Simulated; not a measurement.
Stepwise reaction of `[CH3][Y]([Cl])[Cl]` with hydrogen fluoride, as a gas-phase model of exchange steps in deposition or etching. ΔE in kJ/mol.

Isolated molecules relaxed with PBE0-D4/def2-TZVP; ΔE leaves out vibrations. CBS: MP2 limit from def2 TZ/QZ plus the TZ coupled-cluster correction, frozen cores. This one scheme is used for every species. DFT in def2-TZVPP. B3LYP here is the variant with VWN-RPA as its local correlation; programs differ in this. def2 core potentials past Kr. For Y outer-core shells are correlated without core-valence functions, which leaves a few kJ/mol of doubt a bond.

```
step                                                reaction  PBE-D4  B3LYP-D4  ωB97M-V  CCSD(T)/CBS
   1  `[CH3][Y]([Cl])[Cl]` + H–F → `[CH3][Y]([F])[Cl]` + HCl    -8.4      -5.7     -2.9          4.2
```

Question: Give the row of step 2, `[CH3][Y]([F])[Cl]` + H–F → `[CH3][Y]([F])[F]` + HCl. (An estimate is asked.)

Answer: The calculation gave: 
```tsv
step	reaction	PBE-D4	B3LYP-D4	ωB97M-V	CCSD(T)/CBS
2	`[CH3][Y]([F])[Cl]` + H–F → `[CH3][Y]([F])[F]` + HCl	-6.0	-3.5	0.3	6.9
```

Question: By hand: ΔE of the 2 steps together at CCSD(T)/CBS.

Answer: (4.2) + (6.9) = 11.1 kJ/mol, or 5.6 kJ/mol a step.

In ΔE the steps differ by no more than 2.7 kJ/mol. PBE-D4 differs from CCSD(T)/CBS by -12.9 to -12.6 kJ/mol a step. Isolated molecules leave out the surface, adducts and barriers. Largest T1 diagnostic: 0.015.

Wall times of runs on species here (2 to 7 atoms): PBE-D4/def2-TZVPP single point (5 runs), 0.2 to 3.5 s each; B3LYP-D4/def2-TZVPP single point (5 runs), 0.25 to 8 s each; wB97M-V/def2-TZVPP single point (5 runs), 0.55 to 16 s each; PBE0-D4/def2-TZVP vibrational analysis (5 runs), 1.2 to 95 s each. They ran on 2 to 4 threads of AMD EPYC 7R13 (where recorded). Some hosts were shared, and the program was a development build.
